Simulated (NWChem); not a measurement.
```
           SMILES  formula       geometry optimised at
-  --------------  -------  --------------------------
A         P[SiH3]    SiPH5  B3LYP/6-31G* (spherical d)
B    [GaH2][SiH3]   GaSiH5  B3LYP/6-31G* (spherical d)
C  [OH][HfH2][OH]   HfH4O2               PBE0/def2-SVP
D  [OH][TiH2][OH]   TiH4O2               PBE0/def2-SVP
```

Q: Rank by lowest singlet excitation energy, lowest first, as NWChem gives it at B3LYP/def2-SVPD, TDA; def2 core potentials past Kr. Flexible species stand in one conformer each, which need not be the lowest.

A: D (3.56 eV), B (4.07 eV), C (4.65 eV), A (6.36 eV)
